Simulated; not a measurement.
Coherent X-ray form factor from a spherical all-electron density. All-electron calculation, Dirac Kohn-Sham, Slater X-alpha with alpha = 0.977, spin-unpolarised, spherical densities, point nucleus. Program: a radial shooting solver on a logarithmic mesh with Libxc functionals.

sin(theta)/lambda (1/angstrom),f0 (electrons)
0.05,98.192
0.1,95.879
0.15,92.362
0.2,88.044
0.25,83.333
0.3,78.568
0.4,69.712
0.5,62.278
0.6,56.207
0.8,47.014
1,40.351
1.25,34.079
1.5,29.065
2,21.315

The species is in the configuration that NIST lists as its ground one. Which atom or ion scatters so?

Answer. The nobelium ion No3+, [Rn] 5f13. Extrapolating in s^2 from the first two rows gives f0(0) = 99.0, near the electron count 99; among species with that count, the fall with angle is slower the higher Z, and the table is that of Z = 102; from so few rows the species is fixed only to a neighbour or two.

Run time: the run behind this took 0.22 s of wall time on one thread (processor not recorded).
